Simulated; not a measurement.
The numbers below are computed, except where a source is named.
Correlation energies from several functionals, in hartree. Species: Cu [Ar] 3d10 4s1; Ra2+ [Rn]; Cd+ [Kr] 4d10 5s1; Ag [Kr] 4d10 5s1; Mn2+ [Ar] 3d5. Level of theory: non-relativistic Kohn-Sham, r2SCAN, spin-polarised, spherical densities, point nucleus; meta-GGA in the generalised Kohn-Sham scheme (a radial shooting solver on a logarithmic mesh with Libxc functionals). Every spin shell is full or empty, so the densities are truly spherical. Functionals are evaluated on that one density, not self-consistently.

functional       Cu     Ra2+      Cd+       Ag      Mn2+
PW92        -2.5449  -9.1250  -4.5078  -4.4423   -1.9773
PBE         -1.3434  -5.3971  -2.5117  -2.4750   -1.0075
PBEsol      -1.5406  -6.0323  -2.8411  -2.8018   -1.1591
LYP         -1.3695  -4.7176  -2.3922  -2.3648   -1.0337
PW91        -1.4583  -5.7881  -2.7135  -2.6728   -1.1003
AM05        -2.3420  -8.6123  -4.1983  -4.1342   -1.8149
OP (B88)    -1.3190  -4.6350  -2.3254  -2.2949  -0.99865
revTPSS     -1.3687  -5.4382  -2.5420  -2.5068   -1.0282
r2SCAN      -1.3718  -5.4330  -2.5173  -2.4881   -1.0084
B95         -1.5999  -6.7271  -3.0507  -2.9961   -1.1928
Tao-Mo      -1.2797  -5.2794  -2.4254  -2.3886  -0.95000

Run times: 5 timed runs behind this needed 0.33 to 0.59 s of wall time each (median 0.5 s), on one thread (processor not recorded).
